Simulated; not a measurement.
Consider the formal exchange of groups at the Si–O bond: `O[SiH](O)CF` + CH₄ → `C[SiH](O)CF` + H₂O.

Gas-phase electronic energies from the program, PBE0-D4/def2-TZVP geometries. CCSD(T)/CBS adds triple-zeta CCSD(T) − MP2 to the extrapolated MP2 energy (def2 sets, frozen cores). This one scheme is used for every species. Each species was taken in one conformer, which may not be the lowest.

```tsv
species	CCSD(T)/CBS(def2) energy (Eh)
`O[SiH](O)CF`	-580.37545
CH₄	-40.46206
`C[SiH](O)CF`	-544.41681
H₂O	-76.37941
```

Problem. Work out ΔE.

Solution. ΔE = (-544.41681) + (-76.37941) − (-580.37545) − (-40.46206) = 0.04129 Eh = +108.4 kJ/mol.

Largest T1 diagnostic among the species: 0.011.

In def2-TZVPP, CCSD(T) changes the Hartree–Fock value by −16.5 kJ/mol (the triples alone add −1.6 kJ/mol) and MP2 changes it by −15.6 kJ/mol. The D4 term adds −3.6 kJ/mol with B3LYP and −2.1 kJ/mol with PBE0; it sums over pairs of atoms, weighted by their polarisabilities, and B3LYP, whose exchange is more repulsive, gets the larger term.

B3LYP here is the variant with VWN-RPA as its local correlation; programs differ in this.

Wall times of runs on species here (3 to 12 atoms): PBE0-D4/def2-TZVPP single point (4 runs), 0.2 to 3.4 s each; CCSD(T)/def2-TZVPP single point (4 runs), 0.3 s to 2.2 min each. They ran on 2 to 4 threads of Arm Neoverse V1 or Intel Xeon Platinum 8259CL (where recorded). Some hosts were shared with other jobs. The program was a development build.
